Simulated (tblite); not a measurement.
Method: GFN2-xTB as coded in tblite; computed harmonic values from a numerical Hessian at the method's own geometry, unscaled. Errors from tens to a few hundred cm⁻¹ against measured bands are possible. Modes of hydrogen on silicon can be 10 to 20 % off. One conformer each. Thermal functions are those of the rigid rotor and harmonic oscillator, without mixing of conformers.

Question: Order these by their zero-point energy, highest first (kJ/mol).
A. `C=C(Cl)C1=CN=CN1[SiH3]`
B. `C#CCP(C)CC`
C. `CCC(C)(C)C#P`
D. `CC1=CP1C(C)C`
E. `Cl[Si@@H](CC#N)CCC#N`

Answer: C (404.6), D (394.5), B (388.0), E (286.9), A (280.8).

| SMILES | atoms | mass (u) | symmetry number | modes under 300 cm⁻¹ | ZPE (kJ/mol) | S translation (J/(mol K)) | S rotation | S vibration | S | Cp |
| --- | --- | --- | --- | --- | --- | --- | --- | --- | --- | --- |
| CCC(C)(C)C#P | 18 | 114.06 | 1 | 7 | 404.6 | 178.7 | 125.8 | 174.3 | 478.8 | 209.8 |
| CC1=CP1C(C)C | 18 | 114.06 | 1 | 8 | 394.5 | 178.7 | 124.3 | 192.0 | 494.9 | 217.3 |
| C#CCP(C)CC | 18 | 114.06 | 1 | 8 | 388.0 | 178.7 | 125.2 | 203.3 | 507.1 | 224.0 |
| N#CCC[Si@@H](Cl)CC#N | 16 | 158.01 | 1 | 8 | 286.9 | 182.7 | 133.2 | 238.5 | 554.4 | 226.2 |
| C=C(Cl)c1cncn1[SiH3] | 16 | 158.01 | 1 | 6 | 280.8 | 182.7 | 131.3 | 188.1 | 502.1 | 226.4 |

Entropies and Cp are for 500 K and 1 bar.

Run times: 4 of the runs behind this (GFN2-xTB harmonic vibrations; inputs of 16 to 18 atoms) needed 0.38 to 1.2 s of wall time each, on one thread of various AMD EPYC and Arm Neoverse processors. The hosts were shared with other jobs, which can slow a run.
